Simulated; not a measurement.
The gradient vanishes at this geometry of TaH5 (point group D5h).

```xyz
6

Ta    -0.0002     0.0000     0.0000
H      1.8069     0.0000     0.0000
H      0.5587     1.7186     0.0000
H     -1.4620     1.0628     0.0000
H     -1.4620    -1.0628     0.0000
H      0.5587    -1.7186     0.0000
```
Charge 0, spin multiplicity 1.

Problem. A frequency calculation with Hartree-Fock/def2-TZVP with def2 ECPs, restricted as run follows. What does it show?

Solution. Saddle of order 3, 1049i, 1048i, 746i cm⁻¹. Harmonic wavenumbers (cm⁻¹): 1049i, 1048i, 746i, 718, 718, 1052, 1052, 1776, 1776, 1818, 1818, 1991. The lowest imaginary mode moves mainly H4, H5, H6, H3. Stepping along it and relaxing lowers the energy by 285.9 kJ/mol: the bonds are kept, in a shape that is five-coordinate with largest angles of 134° and 121° (that point against this one: H–Ta 1.73/1.78/1.79 against 1.81 Å; sorted bond angles differing by up to 42°), and that point is a first-order saddle (386i cm⁻¹). Further pushes lead 11.78 kJ/mol lower still, to a minimum (same bonds, five-coordinate with largest angles of 128° and 128°; C4v). Spin–orbit coupling is left out, which matters for heavy atoms.
